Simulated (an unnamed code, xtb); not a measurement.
One start, two levels: WHF5, start shape: octahedral, trans F/F, F/F, F/H.

```xyz
7

W      0.0118     0.0250     0.0263
H      0.6232     1.3211     1.3906
F     -0.6821    -1.4458    -1.5219
F     -0.1067     1.6768    -1.4899
F     -2.1203     0.4118     0.6143
F      0.1303    -1.6269     1.5425
F      2.1439    -0.3619    -0.5618
```
Charge 0, spin multiplicity 1.

With GFN2-xTB as run in xtb 6.7.1 the first stationary point (minimum) lies 68.2 kcal/mol below the start; the intended bonds are there, in a shape that is octahedral, trans F/F, F/F, F/H; point group C4v.

Problem. What does B3LYP (VWN5)/def2-TZVP with def2 ECPs, restricted (unnamed code) give from the same start?

Solution. The same connectivity: the first stationary point (saddle of order 2, 146i, 146i cm⁻¹; C4v, octahedral, trans F/F, F/F, F/H, probably held by the symmetry of the start) lies 189.1 kcal/mol below the start; after following the imaginary mode down by a further 1.71 kcal/mol, the intended bonds are there, in a shape that is six-coordinate with largest angles of 167° and 167°, trans F/F, F/F, F/H; point group Cs.
Bond lengths (Å): W1–H2 1.712, W1–F3 1.874, W1–F4 1.855, W1–F5 1.844, W1–F6 1.844, W1–F7 1.855; angles (°): H2–W1–F3 151.7, H2–W1–F4 77.8, H2–W1–F5 93.8, H2–W1–F6 93.8, H2–W1–F7 77.8, F3–W1–F4 84.4, F3–W1–F5 107.1, F3–W1–F6 107.1, F3–W1–F7 84.4, F4–W1–F5 86.6, F4–W1–F6 166.6, F4–W1–F7 101.5, F5–W1–F6 83.5, F5–W1–F7 166.6 (the first ones only). Spin–orbit coupling is left out, which matters for heavy atoms. Bonds are judged by distance (1.2 times the sum of covalent radii, 1.32 for bridging hydrogen, 1.5 where pieces are held stiffly; atoms across a flat four-ring of two O, N, S or halogen bridges, and doubly bridged s-block atoms, are not joined).
